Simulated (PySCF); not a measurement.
Task: Give a GFN2-xTB geometry of `C1C(=C)/C(C1)=C\Cl`.

Result: 
```xyz
14
C6H7Cl angstrom
C      1.1997   -1.6164    0.2419
C      0.2394   -0.7091    0.1552
C     -1.2478   -0.7338    0.4236
C     -1.3047    0.7533    0.0124
C      0.1847    0.6976   -0.2311
C      1.0489    1.6172   -0.6374
Cl     2.7290    1.3079   -0.8429
H      2.2212   -1.3860   -0.0046
H      0.9897   -2.6227    0.5647
H     -1.8106   -1.4085   -0.2194
H     -1.5142   -0.9314    1.4606
H     -1.6034    1.4384    0.8036
H     -1.8952    0.9616   -0.8778
H      0.7627    2.6313   -0.8708
```

Orientation and origin are arbitrary. Atoms count from 1 in this order. The 4-membered ring C2–C3–C4–C5 has internal angles of 88.3° to 91.7°; it is planar, 0.00 Å rms from its mean plane, widest ring torsion 0°. Of the pairs four or more bonds apart, Cl7···H8 is among the closest relative to their van der Waals radii: 2.87 Å, 97 % of the sum of Bondi's values. The 7 heavy atoms lie in one plane (0.001 Å rms). The C–C distances run from 1.324 Å (C1=C2, drawn double) to 1.544 Å (C3–C4, drawn single), a spread of 0.220 Å.

Bonds between heavy atoms (Å): C1=C2 1.324, C2–C3 1.511, C3–C4 1.544, C4–C5 1.510, C5=C6 1.326, C6–Cl7 1.721, C2–C5 1.460.

Computed geometry: GFN2-xTB, gas phase.

Point group: Cs (tolerance 0.08 Å). GFN2-xTB frequencies: not computed here.

Run time: the PBE0/pcSseg-1 NMR shielding run behind this (14 atoms in its input) took 15 s on one thread of Arm Neoverse V2, with a peak memory of 0.73 GiB. The host was shared with other jobs.
